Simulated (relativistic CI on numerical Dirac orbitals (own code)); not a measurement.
Radial parameters of Bk29+

Method of calculation: Dirac-Coulomb-Breit CI, KLI orbitals optimised for each configuration, a model potential for QED, unscaled Slater integrals (own radial code, finite nucleus).

Slater integrals F^k, G^k are unscaled and averaged over j, outside the closed core [Kr] 4d10 4f14; ζ comes from projecting the Hamiltonian with its Breit term on Σ l·s of the shell.

- 5s2.5p5.5d: ζ(5p) = 510640, F^2(5p,5d) = 159670, G^1(5p,5d) = 198120, G^3(5p,5d) = 126800, ζ(5d) = 53566 cm⁻¹; <r>(5p) = 0.6189, <r^2>(5p) = 0.4287, <r>(5d) = 0.6735, <r^2>(5d) = 0.5096 (bohr units).
- 5s.5p6.5d: G^2(5s,5d) = 146800, ζ(5d) = 53529 cm⁻¹; <r>(5s) = 0.5691, <r^2>(5s) = 0.361, <r>(5d) = 0.6734, <r^2>(5d) = 0.5094 (bohr units).
- 5s2.5p5.5f: ζ(5p) = 511720, F^2(5p,5f) = 147930, G^2(5p,5f) = 136450, G^4(5p,5f) = 95415, ζ(5f) = 8894.4 cm⁻¹; <r>(5p) = 0.6187, <r^2>(5p) = 0.4285, <r>(5f) = 0.7261, <r^2>(5f) = 0.5975 (bohr units).

Averages of the first 10 configurations, taken without configuration mixing, which lowers the lowest level and can move excited configurations by several eV; other configurations of the list can lie among them:

```json
{"Configuration": "5s2.5p6", "Parity": "even", "States": "1", "Average energy above the lowest level (eV)": "0.1"}
{"Configuration": "5s2.5p5.5d", "Parity": "odd", "States": "60", "Average energy above the lowest level (eV)": "160.2"}
{"Configuration": "5s.5p6.5d", "Parity": "even", "States": "20", "Average energy above the lowest level (eV)": "309.2"}
{"Configuration": "5s2.5p5.5f", "Parity": "even", "States": "84", "Average energy above the lowest level (eV)": "318.9"}
{"Configuration": "5s2.5p5.5g", "Parity": "odd", "States": "108", "Average energy above the lowest level (eV)": "456.7"}
{"Configuration": "5s.5p6.5f", "Parity": "odd", "States": "28", "Average energy above the lowest level (eV)": "468.4"}
{"Configuration": "5s2.5p5.6s", "Parity": "odd", "States": "12", "Average energy above the lowest level (eV)": "340.1"}
{"Configuration": "5s.5p6.5g", "Parity": "even", "States": "36", "Average energy above the lowest level (eV)": "606.4"}
{"Configuration": "5s2.5p5.6p", "Parity": "even", "States": "36", "Average energy above the lowest level (eV)": "403.9"}
{"Configuration": "5p6.5d2", "Parity": "even", "States": "45", "Average energy above the lowest level (eV)": "622.0"}
```

Time and hardware: the run behind this needed 1.1 s of wall time on one thread of Intel Xeon 6975P-C (Granite Rapids). The host was shared with other jobs, which can slow a run.
